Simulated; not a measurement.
Gas-phase electronic energies from the program, PBE0-D4/def2-TZVP geometries. CCSD(T)/CBS adds triple-zeta CCSD(T) − MP2 to the extrapolated MP2 energy (def2 sets, frozen cores). DFT in def2-TZVPP. Each species was taken in one conformer, which may not be the lowest.

`C[Si](F)(S)Cl` + `BOC(C)C` → `BO[Si](C)(F)S` + `CC(C)Cl`  (formal exchange of groups at the Si–Cl bond)

CCSD(T)/CBS gives -14.9 kJ/mol.

**Question.** Another level gave -6.3 kJ/mol. Which?
A. MP2/def2-TZVPP
B. PBE/def2-TZVPP
C. HF/def2-TZVPP
D. PBE0-D4/def2-TZVPP

**Answer.** D. PBE0-D4 -6.3, PBE -1.5, HF/def2-TZVPP -21.4, MP2/def2-TZVPP -15.2 kJ/mol.

Largest T1 diagnostic among the species: 0.012.

From PBE to PBE0 (25 % exact exchange), in def2-TZVPP and without D4, ΔE moves by −4.3 kJ/mol. In def2-TZVPP, CCSD(T) changes the Hartree–Fock value by +7.6 kJ/mol (the triples alone add +1.3 kJ/mol) and MP2 changes it by +6.2 kJ/mol.

CCSD(T)/CBS has its own doubt, a few kJ/mol and more with outer-core shells, so smaller differences from it don't rank the levels.

Wall times of runs on species here: PBE0-D4/def2-TZVP vibrational analysis (3 runs), 2.8 to 3.5 min each. They ran on 2 to 4 threads of Arm Neoverse V1 (where recorded). Some shared hosts; development build.
